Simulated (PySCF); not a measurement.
Point-charge models of `[SiH3]C[SiH2]c1ccccc1` against its computed dipole.

Coordinates (GFN2-xTB, Å) and charges (e) from the PBE0/pcSseg-1 density (PySCF):

```csv
atom,x,y,z,Mulliken,IAO,Hirshfeld,ESP-fitted
Si1,3.094,0.990,0.180,+0.4866,+0.6048,+0.3121,+0.4309
C2,2.351,-0.736,0.456,-0.8747,-0.8251,-0.2441,-0.4304
Si3,0.953,-1.257,-0.720,+0.7354,+0.7573,+0.3331,+0.3816
C4,-0.692,-0.441,-0.278,-0.3752,-0.2743,-0.0949,-0.0963
C5,-0.819,0.523,0.717,-0.0774,-0.1382,-0.0477,-0.0663
C6,-2.043,1.103,1.002,-0.0613,-0.1515,-0.0484,-0.2161
C7,-3.171,0.723,0.297,-0.0839,-0.1460,-0.0446,-0.0631
C8,-3.067,-0.240,-0.693,-0.0623,-0.1511,-0.0478,-0.1827
C9,-1.840,-0.810,-0.974,-0.0840,-0.1381,-0.0465,-0.1178
H10,2.061,2.027,0.221,-0.0786,-0.1216,-0.0767,-0.1175
H11,4.074,1.267,1.237,-0.0823,-0.1192,-0.0811,-0.1212
H12,3.765,1.025,-1.120,-0.0739,-0.1182,-0.0773,-0.1058
H13,2.004,-0.821,1.486,+0.1739,+0.1626,+0.0430,+0.1068
H14,3.156,-1.464,0.354,+0.1769,+0.1684,+0.0458,+0.1394
H15,0.764,-2.716,-0.642,-0.0783,-0.1250,-0.0838,-0.1123
H16,1.300,-0.908,-2.106,-0.0733,-0.1286,-0.0821,-0.1008
H17,0.053,0.828,1.278,+0.0850,+0.1402,+0.0411,+0.1297
H18,-2.116,1.852,1.778,+0.0867,+0.1527,+0.0503,+0.1449
H19,-4.128,1.174,0.517,+0.0920,+0.1537,+0.0514,+0.1237
H20,-3.945,-0.545,-1.244,+0.0904,+0.1530,+0.0507,+0.1423
H21,-1.763,-1.560,-1.748,+0.0786,+0.1443,+0.0474,+0.1307
```

Task: Compute μ = Σ q r for each scheme (1 e·Å = 4.803 D) and compare with the dipole of the full density.

Result: The full density gives (-0.37, -0.12, 0.52) D, 0.65 D in size; dipole vectors point from the negative to the positive end.

```csv
scheme,μx,μy,μz,size (D),share of the full size (%),angle to the full dipole (°)
Mulliken,0.63,-0.07,-0.98,1.17,180,166
IAO,0.25,0.03,-0.45,0.51,79,170
Hirshfeld,-0.16,-0.01,0.06,0.17,26,34
ESP-fitted,-0.36,-0.14,0.52,0.65,100,2
```

Task: Which set comes closest?

Result: Length of the difference vector: ESP-fitted 0.02 D, Hirshfeld 0.52 D, IAO 1.16 D, Mulliken 1.80 D. Closest: ESP-fitted. 

Task: What is left for the Hirshfeld atoms' own dipoles?

Result: The shares of the density sum to the whole, so what Σ q r misses lies in dipoles about the nuclei. The atomic dipoles sum to (-0.37, -0.12, 0.52) − (-0.16, -0.01, 0.06) = (-0.21, -0.11, 0.46) D, 0.52 D in size.

Task: With the origin at the mean of the coordinates, (0.000, 0.001, 0.000) Å, which are the largest single terms, by size, of the Hirshfeld dipole along the direction of the full one?

Result: Si1 -2.74, Si3 -1.42, H12 +1.21, C2 +1.00, H16 +0.89 D; all 21 atoms together +0.14 D. The single terms depend on the origin, their sum doesn't.

Task: Give the size of the full dipole in other units.

Result: 0.65 D = 0.255 au = 0.135 e·Å = 2.17 × 10⁻³⁰ C·m.

Geometry: GFN2-xTB, one conformer, isolated molecule.

Conformer computed: `[SiH3:1][CH2:2][SiH2:3][c:4]1[cH:5][cH:6][cH:7][cH:8][cH:9]1`: Si1–C2–Si3–C4 -77°, C2–Si3–C4–C5 6°.

Cost: the PBE0/pcSseg-1 NMR shielding run behind this (21 atoms in its input) took 51 s of wall time on one thread of Intel Xeon Platinum 8488C, with a peak memory of 1.1 GiB. The host was shared, so the time is rough.
